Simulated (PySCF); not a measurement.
Calculation: PySCF with TPSSh-D3(BJ)/def2-TZVP.

```python
import json, numpy as np
from pyscf import gto, dft
from fastk import lowrank_exchange
atoms = """
Br     2.029590    -0.331971    -0.000007
Ga    -0.014478     0.771182    -0.000001
Br    -1.987443    -0.453906     0.000008
"""
def scf(charge, spin, dm0=None):
    mol = gto.M(atom=atoms, basis='def2-tzvp', ecp={}, charge=charge, spin=spin, verbose=4, max_memory=5040)
    mf = dft.KS(mol, xc='tpssh').density_fit(auxbasis="def2-universal-jkfit")
    mf.disp = 'd3bj'
    mf.grids.level = 3
    mf.conv_tol = 1e-8
    mf.max_cycle = 60
    mf.kernel(dm0)
    if not mf.converged:
        mf = mf.newton().run(mf.mo_coeff, mf.mo_occ).undo_soscf()
    return mf
mf = scf(0, 1)
lowrank_exchange(mf)  # same exchange matrices as the stock routine, built faster for response steps
mo, _, stable, _ = mf.stability(return_status=True)
if not stable:
    mf.kernel(mf.make_rdm1(mo, mf.mo_occ))
e, occ = np.ravel(mf.mo_energy), np.ravel(mf.mo_occ)
ev = 27.211386245988
occupied, empty = np.sort(e[occ > 0]) * ev, np.sort(e[occ == 0]) * ev
print("highest occupied levels (eV):", np.round(occupied[-6:], 3))
print("lowest empty levels (eV):", np.round(empty[:6], 3))
res = dict(converged=bool(mf.converged), energy=mf.e_tot, dispersion=float(mf.get_dispersion()) if mf.do_disp() else 0.0, nlc=bool(mf.do_nlc()), nao=mf.mol.nao, cycles=mf.cycles,
           occupied=occupied[-8:].tolist(), empty=empty[:8].tolist(), dipole=mf.dip_moment().tolist(), s2=float(mf.spin_square()[0]),
           mulliken=mf.mulliken_pop(verbose=3)[1].tolist(), meta_lowdin=mf.mulliken_meta(verbose=3)[1].tolist())
res["spin_pop"] = mf.mulliken_spin_pop(verbose=3)[1].tolist()
json.dump(res, open("result.json", "w"))
```

Output (fastk is a local helper that only speeds up exchange builds; the second block of atomic charges is the meta-Löwdin one):

```
nuclear repulsion = 655.716160501139
number of shells = 48
number of NR pGTOs = 306
number of NR cGTOs = 144
basis = def2-tzvp
ecp = {}

******** <class 'pyscf.df.df_jk.DFUKS'> ********
method = DFUKS
initial guess = minao
damping factor = 0
level_shift factor = 0
DIIS = <class 'pyscf.scf.diis.CDIIS'>
diis_start_cycle = 1
diis_space = 8
diis_damp = 0
SCF conv_tol = 1e-08
SCF conv_tol_grad = None
SCF max_cycles = 60
direct_scf = False
number electrons alpha = 51  beta = 50
XC library pyscf.dft.libxc version 7.1.2
    S. Lehtola, C. Steigemann, M. J. T. Oliveira, and M. A. L. Marques,  SoftwareX 7, 1–5 (2018)
XC functionals = tpssh
    V. N. Staroverov, G. E. Scuseria, J. Tao, and J. P. Perdew,  J. Chem. Phys. 119, 12129 (2003)
radial grids:
    Treutler-Ahlrichs [JCP 102, 346 (1995); DOI:10.1063/1.469408] (M4) radial grids

becke partition: Becke, JCP 88, 2547 (1988); DOI:10.1063/1.454033
grids dens level: 3
symmetrized grids: False
small_rho_cutoff = 0
tot grids = 61752
******** <class 'pyscf.df.df.DF'> ********
auxbasis = def2-universal-jkfit
Calc dispersion correction with DFTD3.
Parameters: xc=tpssh, version=d3bj, atm=False
init E= -7070.6098847114
  alpha nocc = 51  HOMO = -0.187547348394088  LUMO = -0.068475556924338
  beta  nocc = 50  HOMO = -0.318015137143346  LUMO = -0.187547348394091

WARN: HOMO -0.187547348394088 >= LUMO -0.187547348394091

cycle= 1 E= -7072.9662103468  delta_E= -2.36  |g|= 0.696  |ddm|= 1.45
  alpha nocc = 51  HOMO = -0.253005884483144  LUMO = -0.115382958837746
  beta  nocc = 50  HOMO = -0.264749989090673  LUMO = -0.20682819198936
  HOMO = -0.253005884483  LUMO = -0.206828191989  gap/eV = 1.25656
cycle= 2 E= -7072.78828913471  delta_E= 0.178  |g|= 1.03  |ddm|= 1.13
  alpha nocc = 51  HOMO = -0.224235206868762  LUMO = -0.0599392582590523
  beta  nocc = 50  HOMO = -0.294212572600767  LUMO = -0.162175729136161
  HOMO = -0.224235206869  LUMO = -0.162175729136  gap/eV = 1.68872
cycle= 3 E= -7073.05420433011  delta_E= -0.266  |g|= 0.17  |ddm|= 0.786
  alpha nocc = 51  HOMO = -0.233127248972955  LUMO = -0.0710776149704833
  beta  nocc = 50  HOMO = -0.285732930241756  LUMO = -0.168725273528954
  HOMO = -0.233127248973  LUMO = -0.168725273529  gap/eV = 1.75247
cycle= 4 E= -7073.06391385844  delta_E= -0.00971  |g|= 0.0292  |ddm|= 0.158
  alpha nocc = 51  HOMO = -0.233608874755008  LUMO = -0.0684346246280825
  beta  nocc = 50  HOMO = -0.289947668255487  LUMO = -0.165531214464022
  HOMO = -0.233608874755  LUMO = -0.165531214464  gap/eV = 1.85249
cycle= 5 E= -7073.06438662439  delta_E= -0.000473  |g|= 0.0109  |ddm|= 0.0444
  alpha nocc = 51  HOMO = -0.234463858281522  LUMO = -0.0692915548624962
  beta  nocc = 50  HOMO = -0.288968691249069  LUMO = -0.165708890616876
  HOMO = -0.234463858282  LUMO = -0.165708890617  gap/eV = 1.87092
cycle= 6 E= -7073.06447394035  delta_E= -8.73e-05  |g|= 0.000963  |ddm|= 0.015
  alpha nocc = 51  HOMO = -0.234298301469987  LUMO = -0.0690541484334979
  beta  nocc = 50  HOMO = -0.288812038403007  LUMO = -0.165263203727603
  HOMO = -0.23429830147  LUMO = -0.165263203728  gap/eV = 1.87854
cycle= 7 E= -7073.0644749663  delta_E= -1.03e-06  |g|= 0.00053  |ddm|= 0.00271
  alpha nocc = 51  HOMO = -0.23439821890303  LUMO = -0.0691359372624163
  beta  nocc = 50  HOMO = -0.288917536484791  LUMO = -0.165336988150826
  HOMO = -0.234398218903  LUMO = -0.165336988151  gap/eV = 1.87925
cycle= 8 E= -7073.06447511516  delta_E= -1.49e-07  |g|= 0.000117  |ddm|= 0.000645
  alpha nocc = 51  HOMO = -0.234416091265889  LUMO = -0.0691531534104177
  beta  nocc = 50  HOMO = -0.288902759634551  LUMO = -0.165354955748516
  HOMO = -0.234416091266  LUMO = -0.165354955749  gap/eV = 1.87925
cycle= 9 E= -7073.06447512627  delta_E= -1.11e-08  |g|= 2.64e-05  |ddm|= 0.000236
  alpha nocc = 51  HOMO = -0.234410454609463  LUMO = -0.0691513555968797
  beta  nocc = 50  HOMO = -0.288902400889158  LUMO = -0.165349860736129
  HOMO = -0.234410454609  LUMO = -0.165349860736  gap/eV = 1.87923
cycle= 10 E= -7073.06447512685  delta_E= -5.82e-10  |g|= 1.34e-05  |ddm|= 5.51e-05
  alpha nocc = 51  HOMO = -0.234410162063567  LUMO = -0.0691504401168919
  beta  nocc = 50  HOMO = -0.288901344436291  LUMO = -0.165349797039434
  HOMO = -0.234410162064  LUMO = -0.165349797039  gap/eV = 1.87923
Extra cycle  E= -7073.06447512685  delta_E= 2.73e-12  |g|= 1.58e-05  |ddm|= 2.68e-05
converged SCF energy = -7073.06447512685  <S^2> = 0.75376201  2S+1 = 2.0037585
uhf_internal: lowest eigs of H = [0.19795459 0.20825002 0.21411207]
<class 'pyscf.df.df_jk.DFUKS'> wavefunction is stable in the internal stability analysis
highest occupied levels (eV): [-8.331 -8.084 -8.028 -7.938 -7.861 -6.379]
lowest empty levels (eV): [-4.499 -2.507 -1.882 -0.655 -0.3    0.337]
Calc dispersion correction with DFTD3.
Parameters: xc=tpssh, version=d3bj, atm=False
Dipole moment(X, Y, Z, Debye): -0.04923,  1.55440, -0.00000
 ** Mulliken atomic charges   ( Nelec_alpha | Nelec_beta ) **
charge of  0Br =     -0.25066  (    17.70865     17.54201 )
charge of  1Ga =      0.50109  (    15.58285     14.91605 )
charge of  2Br =     -0.25043  (    17.70850     17.54194 )
 ** Mulliken pop alpha/beta on meta-lowdin orthogonal AOs **
 ** Mulliken atomic charges   ( Nelec_alpha | Nelec_beta ) **
charge of  0Br =     -0.21277  (    17.68882     17.52395 )
charge of  1Ga =      0.42540  (    15.62247     14.95213 )
charge of  2Br =     -0.21262  (    17.68871     17.52391 )
 ** Mulliken Spin Density (per atom)  **
spin density of  0 Br =      0.16664
spin density of  1 Ga =      0.66680
spin density of  2 Br =      0.16656
```

Cost: very roughly 8 core-minutes.
